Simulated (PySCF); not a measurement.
NICS in rings of unrelated molecules.

NICS = −σ at a ghost point: NICS(0) at the centroid of the ring atoms, NICS(1) 1 Å to either side along the normal of their mean plane, zz for the tensor component along that normal. Level: GIAO PBE0/pcSseg-1 (PySCF, non-relativistic, gas phase) on the PBE0-D3(BJ)/def2-SVP geometries, one conformer each. Atom numbers follow the mapped SMILES.

**Question.** Order these rings by mean NICS(1)zz, lowest (most negative) first (ppm).
A. ring N5–C6–C7–N8–C9 in `[CH3:1][CH2:2][O:3][SiH2:4][n:5]1[cH:6][cH:7][n:8][cH:9]1`
B. ring C3–C4–C5–C6–N7 in `[CH3:1][O:2][c:3]1[cH:4][cH:5][cH:6][n:7]1[SiH2:8][NH2:9]`
C. ring Si4–C5–C6–Si7–N8 in `[CH3:1][CH:2]([CH3:3])[Si@@H:4]1[CH2:5][CH2:6][SiH2:7][NH:8]1`
D. ring C2–C3–C4–C5–C6–C7–C8 in `[BH2:1][C@H:2]1[CH2:3][CH:4]=[CH:5][CH2:6][CH2:7][CH2:8]1`

**Answer.** A (-31.0), B (-25.1), C (-1.1), D (3.6).

| SMILES | ring | NICS(0) | NICS(1) | NICS(1)zz | HOMA | rms pucker (Å) | ring atoms with four or more neighbours |
| --- | --- | --- | --- | --- | --- | --- | --- |
| CCO[SiH2]n1ccnc1 | 5-membered ring with 2 N; formal bonds all aromatic | -12.6 | -11.3 | -31.0 | 0.86 | 0.00 | 0 |
| COc1cccn1[SiH2]N | 5-membered ring with N; formal bonds all aromatic | -13.3 | -10.0 | -25.1 | 0.80 | 0.00 | 0 |
| CC(C)[Si@@H]1CC[SiH2]N1 | 5-membered ring with N and 2 Si; formal bonds all single | -5.5 | -3.2 | -1.1 | – | 0.16 | 4 |
| B[C@H]1CC=CCCC1 | 7-membered carbocycle; formal bonds 1 double, 6 single | -0.7 | -1.8 | 3.6 | – | 0.27 | 5 |

NICS(0) gives another order. The isotropic NICS(1) gives the same order. HOMA uses Krygowski's 1993 parameters; it is left out where a ring has a four-coordinate atom, a triple bond, no multiple bond or a kind of bond without parameters. NICS(1) and NICS(1)zz are means over the two faces.

Timing: 4 timed runs behind this (PBE0/pcSseg-1 NMR shielding; inputs of 19 to 23 atoms) needed 68 s to 1.7 min of wall time each, on one thread of AMD EPYC or Arm Neoverse N1. The machines were shared with other jobs, which can slow a run.
